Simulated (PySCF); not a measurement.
Cost against size for one kind of job: GIAO PBE0/pcSseg-1 NMR shielding, non-relativistic, gas phase (PySCF); work: shieldings, ring-centre shieldings, charges and field gradients. Hardware: one thread, x86-64 server, shared host. Times come from a shared host and carry two figures at best.

```json
{"species (SMILES)": "[SiH3]c1cccs1", "atoms": "12", "electrons": "60", "basis functions": "146", "SCF cycles": "14", "wall time": "?"}
{"species (SMILES)": "Cc1cn[nH]c1C(F)(F)F", "atoms": "15", "electrons": "76", "basis functions": "195", "SCF cycles": "14", "wall time": "43 s"}
{"species (SMILES)": "C/C=P\\c1ccccc1", "atoms": "18", "electrons": "72", "basis functions": "205", "SCF cycles": "14", "wall time": "37 s"}
{"species (SMILES)": "C=P12C=CC(C=C1)C=C2", "atoms": "18", "electrons": "72", "basis functions": "205", "SCF cycles": "15", "wall time": "39 s"}
{"species (SMILES)": "CC1CCCCCCC1", "atoms": "27", "electrons": "72", "basis functions": "243", "SCF cycles": "13", "wall time": "70 s"}
{"species (SMILES)": "CC(C)C1CCCCC1", "atoms": "27", "electrons": "72", "basis functions": "243", "SCF cycles": "14", "wall time": "?"}
```

Estimate the withheld figures.

`[SiH3]c1cccs1`: 12 s; `CC(C)C1CCCCC1`: 84 s.

Which species took longest, and how many times the shortest run?

`CC(C)C1CCCCC1`, at 84 s: about 7 times the shortest (12 s).
